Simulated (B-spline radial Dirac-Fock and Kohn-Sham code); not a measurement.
Level of theory: relaxed Dirac-Fock hole states (ΔSCF) with Breit and QED corrections and a finite nucleus; an atomic code on a B-spline grid. No correlation.

Question: Identify the element and charge state from the binding energies below (tabulated ground configuration; the least bound level is included).

```
level  binding energy (eV)
   2s              20807.3
2p3/2              17192.5
3p3/2               5762.0
3d3/2               5246.2
   4s               3013.5
4p3/2               2652.0
   4d               2400.9
```

Answer: Fr⁴⁵⁺: Z = 87 with 42 electrons, [Kr] 4d6.

Question: Identify the element and charge state from the binding energies below (tabulated ground configuration; the least bound level is included).

```csv
level,binding energy (eV)
L1,25522.8
L2,24645.6
M3,5809.5
N2,2436.9
N4,1846.2
N7,1398.1
"O2,3",1078.1
```

Answer: Cm³²⁺: Z = 96 with 64 electrons, [Kr] 4d10 4f14 5s2 5p2.

Question: Identify the element and charge state from the binding energies below (tabulated ground configuration; the least bound level is included).

```tsv
level	binding energy (eV)
K	106052.3
L1	21382.1
M1	6921.0
M2	6586.7
M5	5200.0
N3	2686.7
N4,5	2426.6
```

Answer: Ra⁴⁵⁺: Z = 88 with 43 electrons, [Kr] 4d7. The hydrogen-like estimate √(E/Ry) = 88.3 for the K level lies 0.3 above Z (screening lowers it, relativity raises it); the outermost level, at 2426.6 eV, fixes the charge.

Question: An atom or ion in its tabulated ground configuration has these computed binding energies (the last is its least bound level). Which is it?

```
level  binding energy (eV)
   2s              21569.0
3p3/2               4627.0
3d3/2               4058.1
   4s               1827.5
4d5/2               1144.4
5p3/2                587.6
   5d                482.4
```

Answer: Pa²⁰⁺: Z = 91 with 71 electrons, [Xe] 4f14 5d3.

Question: Identify the element and charge state from the binding energies below (tabulated ground configuration; the least bound level is included).

```
level  binding energy (eV)
    K              82172.0
   L1              15821.9
   L2              15193.0
   M1               4875.7
   M3               4186.7
   N3               1807.9
 N4,5               1596.7
```

Answer: Au³⁵⁺: Z = 79 with 44 electrons, [Kr] 4d8. The hydrogen-like estimate √(E/Ry) = 77.7 for the K level lies 1.3 below Z (screening lowers it, relativity raises it); the outermost level, at 1596.7 eV, fixes the charge.
